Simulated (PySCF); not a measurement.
Molfile (atoms numbered from 1):
```
C7H6F2
     RDKit          3D

 15 15  0  0  0  0  0  0  0  0999 V2000
    2.6346   -0.3480    1.2567 F   0  0  0  0  0  0  0  0  0  0  0  0
    2.1813    0.0434    0.0329 C   0  0  0  0  0  0  0  0  0  0  0  0
    2.7075   -0.8283   -0.8670 F   0  0  0  0  0  0  0  0  0  0  0  0
    0.6877    0.0225   -0.0083 C   0  0  0  0  0  0  0  0  0  0  0  0
    0.0057   -1.1889   -0.0196 C   0  0  0  0  0  0  0  0  0  0  0  0
   -1.3779   -1.1989   -0.0306 C   0  0  0  0  0  0  0  0  0  0  0  0
   -2.0842   -0.0025   -0.0296 C   0  0  0  0  0  0  0  0  0  0  0  0
   -1.4046    1.2051   -0.0202 C   0  0  0  0  0  0  0  0  0  0  0  0
   -0.0173    1.2162   -0.0101 C   0  0  0  0  0  0  0  0  0  0  0  0
    2.5956    1.0350   -0.1738 H   0  0  0  0  0  0  0  0  0  0  0  0
    0.5638   -2.1176   -0.0250 H   0  0  0  0  0  0  0  0  0  0  0  0
   -1.9105   -2.1426   -0.0409 H   0  0  0  0  0  0  0  0  0  0  0  0
   -3.1679   -0.0141   -0.0394 H   0  0  0  0  0  0  0  0  0  0  0  0
   -1.9533    2.1394   -0.0238 H   0  0  0  0  0  0  0  0  0  0  0  0
    0.5197    2.1592   -0.0056 H   0  0  0  0  0  0  0  0  0  0  0  0
  1  2  1  0
  2  3  1  0
  2  4  1  0
  4  5  2  0
  5  6  1  0
  6  7  2  0
  7  8  1  0
  8  9  2  0
  9  4  1  0
  2 10  1  0
  5 11  1  0
  6 12  1  0
  7 13  1  0
  8 14  1  0
  9 15  1  0
M  END
```

Geometry: PBE0-D3(BJ)/def2-TZVP; GIAO shifts from PySCF 2.14.0 with density-fitted response routines, gas phase, non-relativistic, averaged over equivalent atoms.

At wB97X-D/pcSseg-2 (408 basis functions, 3.8 min wall time (7.2 min CPU) on 2 threads of an Intel Xeon, shared host):
| atoms | δ (ppm) |
| --- | --- |
| F1/F3 | -110.0 |
| C4 | 148.8 |
| C7 | 142.4 |
| C6/C8 | 139.8 |
| C5/C9 | 138.4 |
| C2 | 125.8 |
| H11/H15 | 7.93 |
| H13 | 7.85 |
| H12/H14 | 7.82 |
| H10 | 6.55 |

Scale: $^{19}$F (184.95 ppm) against CFCl3; $^{13}$C (186.29 ppm) and $^{1}$H (31.63 ppm) vs TMS (reference shieldings calculated alike).

Question: What do these become at B97-2/pcSseg-2?

Answer: 
```csv
atoms,δ at B97-2/pcSseg-2,change
F1/F3,-115.7,-5.7
C4,143.8,-5.0
C7,137.6,-4.8
C6/C8,135.2,-4.6
C5/C9,133.7,-4.7
C2,124.7,-1.1
H11/H15,7.84,-0.09
H13,7.75,-0.10
H12/H14,7.73,-0.09
H10,6.58,+0.03
```

δ = σ(ref) − σ, references computed at the same level: $^{19}$F (σ = 175.98 ppm) against CFCl3; $^{13}$C (σ = 185.38 ppm) and $^{1}$H (σ = 31.64 ppm) vs TMS.

The largest change is at F1/F3 (fluorine of a CF2 group). Cost: 408 basis functions, 2.9 min wall time (5.6 min CPU) on 2 threads of an Intel Xeon, shared host. The order of the carbon signals is the same at both levels.

Unscaled 19F shifts against computed CFCl3 carry errors that often reach 10 to 50 ppm.
